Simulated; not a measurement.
Reactions of C2H4Br2 (`BrCCBr`).

Program: an electronic-structure code. Geometries: PBE0-D4/def2-TZVP. ΔE: electronic, gas phase. CCSD(T)/CBS adds triple-zeta CCSD(T) − MP2 to the extrapolated MP2 energy (def2 sets, frozen cores). This one scheme is used for every species. Functionals use def2-TZVPP. B3LYP here is the variant with VWN-RPA as its local correlation; programs differ in this. For Br outer-core shells are correlated without core-valence functions, which leaves a few kJ/mol of doubt a bond. Scalar relativity is left out up to krypton. One conformer a species, not always the lowest.

```csv
reaction,PBE-D4 (eV),B3LYP-D4 (eV),CCSD(T)/CBS(def2) (eV)
`BrCCBr` + acetaldehyde → `O=CCCBr` + `CBr`,0.15,0.14,0.14
`BrCCBr` + CH₄ → `CCCBr` + HBr,0.00,0.00,-0.04
`BrCCBr` + BH₃ → `BCCBr` + HBr,-0.64,-0.59,-0.59
`BrCCBr` + H–F → `FCBr` + `CBr`,0.53,0.51,0.72
```

Largest T1 diagnostic: 0.014, for `CC=O`.

Wall-clock times of runs on species here: PBE0-D4/def2-TZVP relaxation (11 runs), 0.76 s to 4.2 min each. They ran on 2 to 4 threads of various AMD EPYC and Arm Neoverse processors (where recorded), plus one NVIDIA H100 GPU for one of the runs. Some shared hosts and GPUs; development build.
